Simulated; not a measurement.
Cr III, 22 electrons, occupied as [Ar] 3d4. Method: Dirac Kohn-Sham, PBE, spin-unpolarised, spherical densities, point nucleus; open shells are shared between the two j in proportion to 2j + 1; computed with a radial shooting solver on a logarithmic mesh with Libxc functionals.

Unscreened Slater integrals over Kohn-Sham orbitals (cm^-1). Large and small components are both included. Empty in this configuration: 4s1/2.

integral,value
"F0(3d5/2,3d5/2)",165760
"F2(3d5/2,3d5/2)",75760
"F4(3d5/2,3d5/2)",46950
"F0(3d5/2,3d3/2)",166050
"F2(3d5/2,3d3/2)",75886
"G2(3d5/2,3d3/2)",75844
"G4(3d5/2,3d3/2)",47004
"F0(3d5/2,3p3/2)",183520
"F2(3d5/2,3p3/2)",85841
"G1(3d5/2,3p3/2)",106830
"G3(3d5/2,3p3/2)",64262
"F0(3d5/2,3p1/2)",184240
"G3(3d5/2,3p1/2)",64418
"F0(3d5/2,4s1/2)",90653
"G2(3d5/2,4s1/2)",13447
"F0(3d3/2,3d3/2)",166330
"F2(3d3/2,3d3/2)",76014
"F0(3d3/2,3p3/2)",183880
"F2(3d3/2,3p3/2)",86027
"G1(3d3/2,3p3/2)",107030
"G3(3d3/2,3p3/2)",64393
"F0(3d3/2,3p1/2)",184590
"G1(3d3/2,3p1/2)",107430
"F0(3d3/2,4s1/2)",90698
"G2(3d3/2,4s1/2)",13362
"F0(3p3/2,3p3/2)",206930
"F2(3p3/2,3p3/2)",103580
"F0(3p3/2,3p1/2)",207860
"G2(3p3/2,3p1/2)",103980
"F0(3p3/2,4s1/2)",93456
"G1(3p3/2,4s1/2)",6554.9
"F0(3p1/2,3p1/2)",208800
"F0(3p1/2,4s1/2)",93543
"G1(3p1/2,4s1/2)",6489.5
"F0(4s1/2,4s1/2)",73382

The run behind this needed 0.05 s of wall time on one thread (processor not recorded).
